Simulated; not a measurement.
A set of 12 reactions (ligand exchange), with CCSD(T)/CBS values in kJ/mol:

```
                                                                                   reaction      ΔE
                                      `[OH][In]([F])[Br]` + H₂S → `[F][In]([SH])[Br]` + H₂O   -70.7
                            `CO[SiH](C)N` + `O[Si](O)(O)O` → `CO[SiH](C)O[Si](O)(O)O` + NH₃   -70.2
                         `[CH3][Al]([NH2])[AlH2]` + HCl → `[CH3][Al]([NH2])[Cl]` + `[AlH3]`  -169.7
                         `C[SiH2][AlH][OH]` + `N[SiH3]` → `[OH][AlH][NH][SiH3]` + `C[SiH3]`  -106.7
                            `[F][AlH][F]` + `C=C(O)[SiH3]` → `C=C([SiH3])[O][AlH][F]` + H–F    49.3
                                          `[OH][GaH][CH]=S` + HBr → `[OH][GaH][Br]` + `C=S`  -137.4
                                   `[NH2][Sc]([Cl])[Cl]` + HCl → `[Cl][Sc]([Cl])[Cl]` + NH₃   -98.6
            `O[SiH2]/C=C/[SiH3]` + `N[SiH2]O[SiH3]` → `[SiH3]N[SiH2]O[SiH3]` + `C=C[SiH2]O`   -56.6
                                    `C[CH2][Zn][F]` + `O[SiH3]` → `[F][Zn][O][SiH3]` + `CC`   -71.4
`O[Si](O)(O)[O][AlH2]` + `[OH][Al]([F])[Cl]` → `O[Si](O)(O)[O][Al]([F])[Cl]` + `[OH][AlH2]`    -0.3
                                             `C[CH2][Zn][F]` + HCl → `C[CH2][Zn][Cl]` + H–F   -61.2
                                     `C[O][In]([F])[SH]` + H₂S → `C[O][In]([SH])[SH]` + H–F   -38.1
```

Isolated molecules relaxed with PBE0-D4/def2-TZVP; ΔE leaves out vibrations. CCSD(T)/CBS adds triple-zeta CCSD(T) − MP2 to the extrapolated MP2 energy (def2 sets, frozen cores). This one scheme is used for every species. Functionals use def2-TZVPP. Elements past krypton have def2 core potentials. For Br, Ga, In, Sc outer-core shells are correlated without core-valence functions, which leaves a few kJ/mol of doubt a bond. Scalar relativity is left out up to krypton. One conformer a species, not always the lowest.

(1) Give the mean, mean absolute and largest difference (level minus CCSD(T)/CBS, kJ/mol) for: PBE-D4, r2SCAN-D4, ωB97M-V, PBE, r2SCAN, PBE0, HF/def2-TZVPP, MP2/def2-TZVPP, SCS-MP2/def2-TZVPP, CCSD/def2-TZVPP, CCSD(T)/def2-TZVPP, HF/def2-QZVPP, HF/CBS(def2), MP2/CBS(def2). (An estimate is asked.)

The largest T1 diagnostic in the set is 0.017, for `[F][Zn][O][SiH3]` (customary mark 0.02).

CCSD(T)/CBS is a level of theory with its own doubt, and the functionals carry their triple-zeta basis error, so these figures describe this set and don't rank the functionals.

## Answers

(1) The program gave:
| level | mean | mean absolute | largest |
| --- | --- | --- | --- |
| PBE-D4 | 8.0 | 8.1 | 21.0 |
| r2SCAN-D4 | 1.8 | 3.9 | 8.4 |
| ωB97M-V | 0.8 | 3.9 | -12.2 |
| PBE | 10.0 | 10.0 | 21.6 |
| r2SCAN | 2.4 | 4.6 | 8.6 |
| PBE0 | 4.3 | 6.3 | 16.1 |
| HF/def2-TZVPP | -7.6 | 11.0 | -25.5 |
| MP2/def2-TZVPP | -2.4 | 3.2 | -10.0 |
| SCS-MP2/def2-TZVPP | -1.2 | 3.4 | -9.9 |
| CCSD/def2-TZVPP | -0.1 | 1.7 | -3.5 |
| CCSD(T)/def2-TZVPP | 0.7 | 1.2 | 3.9 |
| HF/def2-QZVPP | -7.7 | 12.0 | -30.8 |
| HF/CBS(def2) | -7.7 | 12.1 | -31.6 |
| MP2/CBS(def2) | -3.2 | 4.0 | -14.0 |

Wall times of runs on species here (2 to 19 atoms): PBE-D4/def2-TZVPP single point (41 runs), 0.2 to 9.5 s each on 2 to 6 threads, plus one NVIDIA H100 GPU for 3 of the runs; r2SCAN-D4/def2-TZVPP single point (41 runs), 0.45 to 16 s each on 2 to 6 threads, plus one NVIDIA H100 GPU for 3 of the runs; wB97M-V/def2-TZVPP single point (41 runs), 0.55 to 38 s each on 2 to 6 threads, plus one NVIDIA H100 GPU for 3 of the runs; CCSD(T)/def2-QZVPP single point (14 runs), 0.75 s to 4.8 min each on 2 to 4 threads, plus one NVIDIA H100 GPU for 3 of the runs; MP2/def2-QZVPP single point (23 runs), 3.8 to 64 s each on 2 to 6 threads, plus one NVIDIA H100 GPU for 4 of the runs; PBE0-D4/def2-TZVP vibrational analysis (37 runs), 0.8 s to 6 min each on 2 to 4 threads, plus one NVIDIA H100 GPU for one of the runs. They ran on various AMD EPYC, Arm Neoverse and Intel Xeon processors (where recorded). Some hosts and some GPUs were shared with other jobs. The program was a development build.
